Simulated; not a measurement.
Reactions of H4MgO2Si, SMILES `[OH][Mg][O][SiH3]`.

Calculated with an electronic-structure code (gas phase, PBE0-D4/def2-TZVP geometries, no zero-point term in ΔE). CBS: MP2 limit from def2 TZ/QZ plus the TZ coupled-cluster correction, frozen cores. This one scheme is used for every species. DFT in def2-TZVPP. Elements past krypton have def2 core potentials. For Br, Cd, Mg, Te outer-core shells are correlated without core-valence functions, which leaves a few kJ/mol of doubt a bond. Scalar relativity is left out up to krypton. Each species was taken in one conformer, which may not be the lowest.

```tsv
reaction	CCSD(T)/CBS(def2) (kcal/mol)
`[OH][Mg][O][SiH3]` + `NC(O)(O)F` → `NC(O)(F)O[SiH3]` + `[OH][Mg][OH]`	10.2
`[OH][Mg][O][SiH3]` + CH₃SH → `C[S][Mg][OH]` + silanol	10.6
`[OH][Mg][O][SiH3]` + H₂ → `[MgH][O][SiH3]` + H₂O	?
`[OH][Mg][O][SiH3]` + `[OH][Cd][Br]` → `[SiH3][O][Cd][Br]` + `[OH][Mg][OH]`	?
`[OH][Mg][O][SiH3]` + CH₃OH → `C[O][Mg][OH]` + silanol	9.9
`[OH][Mg][O][SiH3]` + `C[SiH2][TeH]` → `C[SiH2][Te][SiH3]` + `[OH][Mg][OH]`	13.9
`[OH][Mg][O][SiH3]` + HCl → `[SiH3][O][Mg][Cl]` + H₂O	?
`[OH][Mg][O][SiH3]` + `[SiH3]N[SiH3]` → `[OH][Mg][N]([SiH3])[SiH3]` + silanol	14.0
`[OH][Mg][O][SiH3]` + `[SiH3]N[SiH3]` → `[SiH3][O][Mg][N]([SiH3])[SiH3]` + H₂O	3.7
`[OH][Mg][O][SiH3]` + NH₃ → `[NH2][Mg][OH]` + silanol	24.9
```

(1) Fill in the missing values. (An estimate is asked.)

Largest T1 diagnostic: 0.014, for `[OH][Cd][Br]`.

Answers

(1) Computed: `[OH][Mg][O][SiH3]` + H₂ → `[MgH][O][SiH3]` + H₂O: +23.3 kcal/mol; `[OH][Mg][O][SiH3]` + `[OH][Cd][Br]` → `[SiH3][O][Cd][Br]` + `[OH][Mg][OH]`: +4.4 kcal/mol; `[OH][Mg][O][SiH3]` + HCl → `[SiH3][O][Mg][Cl]` + H₂O: -19.5 kcal/mol.

Wall times of runs on species here (2 to 15 atoms): PBE0-D4/def2-TZVPP single point (23 runs), 0.05 to 5.5 s each on 2 to 4 threads, plus one NVIDIA H100 GPU for one of the runs; PBE0-D4/def2-TZVP vibrational analysis (22 runs), 0.15 s to 2.9 min each on 2 to 4 threads, plus one NVIDIA H100 GPU for one of the runs. They ran on various AMD EPYC, Arm Neoverse and Intel Xeon processors (where recorded). Some hosts and some GPUs were shared, and the program was a development build.
